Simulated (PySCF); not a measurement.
Si(H)(F)(Cl)(OMe) (CH₄ClFOSi), SMILES CO[SiH](Cl)F.

The structure is a stationary point at B3LYP-D3(BJ)/def2-SVP. The structure was generated by enumeration, and PubChem lists no compound with its InChIKey, so it may never have been made. The values are those of a single conformer.

Two levels are set side by side: TDDFT-PBE/def2-SVPD (PySCF) and TDDFT-PBE0/def2-SVPD (PySCF). Vertical, same geometry. The lowest singlet is HOMO→LUMO 98 % with PBE and HOMO→LUMO 96 % with the other functional; states are paired by order. Differences are taken from unrounded values.

```
quantity                              TDDFT-PBE
------------------------------------  ---------
lowest singlet excitation (eV)             7.01
lowest triplet excitation (TDA) (eV)       6.87
```

Problem. These are the TDDFT-PBE values. What does TDDFT-PBE0 give? (An estimate is asked for; the answer gives what the named calculation found.)

Solution. 
| quantity | TDDFT-PBE0 | TDDFT-PBE minus TDDFT-PBE0 |
|---|---|---|
| lowest singlet excitation (eV) | 8.02 | -1.01 |
| lowest triplet excitation (TDA) (eV) | 7.79 | -0.92 |

Functionals without exact exchange tend to place singlet excitations lower, as here. Differences between two approximate levels are no errors against the true value.

Rough cost on one machine, each run with all the roots and properties that it gave: TDDFT-PBE0 against TDDFT-PBE about 5 times.
